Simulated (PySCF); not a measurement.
The vertical singlet excitations below were computed for one of the candidates. Method: TDDFT wB97X-D/def2-SVPD, vertical, gas phase, core orbitals frozen in the response in PySCF. Geometries: GFN2-xTB, one conformer each.

```csv
state,E (eV),f,"main configurations (H = HOMO, L = LUMO)"
S1,6.89,0.0026,H-1→L (93%)
S2,6.91,0.476,H→L (96%)
S3,7.08,0.0011,"H→L+1 (79%), H→L+2 (10%)"
S4,7.73,0.0027,"H→L+2 (42%), H→L+4 (32%), H→L+3 (13%)"
S5,7.85,0.0095,"H→L+4 (43%), H→L+3 (43%)"
S6,8.32,0.0056,"H→L+3 (38%), H→L+2 (32%), H→L+4 (13%)"
S7,8.36,0.0020,"H-1→L+1 (58%), H→L+5 (23%), H-1→L+2 (12%)"
S8,8.46,0.012,"H→L+5 (65%), H-1→L+1 (27%)"
```

Triplets computed (Tamm–Dancoff): 4.31, 6.39, 7.05 eV.

Question: Which structure fits? All have the formula C4H9FSi.
A. `C=C(F)CC[SiH3]`
B. `F[SiH]1CCCC1`
C. `C/C([SiH3])=C\CF`

Answer: C. Its S1, at 6.89 eV, is the lowest among the candidates; the nearest of the others has S1 at 7.28 eV. S1 is HOMO-1→LUMO (93%). Löwdin shares by element: HOMO carbon 78% (atoms not listed hold the other 22%); LUMO carbon 67% or more, silicon 9% (atoms not listed hold the other 24%). At the same level the other candidates give, for their lowest levels:
- `F[SiH]1CCCC1`: 7.50 eV (f 0.005); 8.18 eV (f 0.004); 8.20 eV (f 0.010); 8.52 eV (f 0.058); 8.81 eV (f 0.067); T1 7.17 eV; HOMO -10.00, LUMO 2.21 eV
- `C=C(F)CC[SiH3]`: 7.28 eV (f 0.171); 7.44 eV (f 0.404); 8.18 eV (f 0.032); 8.36 eV (f 0.031); 8.47 eV (f 0.003); T1 4.62 eV; HOMO -9.31, LUMO 1.87 eV

Conformer computed: `[CH3:1]/[C:2]([SiH3:3])=[CH:4]\[CH2:5][F:6]`: C2–C4–C5–F6 179°.

Timing: 3 timed runs behind this (TDDFT wB97X-D/def2-SVPD; inputs of 15 atoms) took 32 to 62 s of wall time each, on one thread of Arm Neoverse N1 or Arm Neoverse V1 (where recorded). Some hosts were shared with other jobs.
